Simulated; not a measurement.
Species: Pa LXVIII. Configuration: [Ar] 3d6.

Calculated with a radial shooting solver on a logarithmic mesh with Libxc functionals: scalar-relativistic Kohn-Sham, PBEsol, spin-polarised, spherical densities, finite nucleus; open shells are filled with parallel spins first (spin-orbit coupling, left out, can overturn this in heavy ions); Fermi nuclear charge, rms radius 5.6995 fm.

Energy parts (eV):
| part | energy |
|---|---|
| total | -614680.85 |
| kinetic | 736759.19 |
| electron-nucleus | -1421641.94 |
| Hartree | 77638.82 |
| exchange-correlation | -7436.92 |

Orbitals (lengths in bohr, moments of r in powers of bohr; <r^-3> diverges for s and p1/2):
orbital	occ.	eigenvalue (eV)	<r^4>	<r^-3>
1s up	1	-117734.5	2.077e-07	-
1s down	1	-117734.0	2.077e-07	-
2s up	1	-25793.37	0.00002802	-
2s down	1	-25770.16	0.00002796	-
2p up	3	-22327.51	0.00002499	45740
2p down	3	-22307.63	0.00002490	45820
3s up	1	-9647.414	0.0008583	-
3s down	1	-9619.110	0.0008624	-
3p up	3	-8661.608	0.0009628	12170
3p down	3	-8634.016	0.0009684	12110
3d up	5	-7884.018	0.0006835	1389
3d down	1	-7849.471	0.0006899	1385

The highest occupied level is 3d down at -7849.5 eV. The spin density at the nucleus is -257.4 e/bohr^3 (1s -44.5, 2s -625.6, 3s 412.7). Spin moment in Bohr magnetons: 4.

Timing: the calculation behind this took 0.14 s of wall time on one thread (processor not recorded).
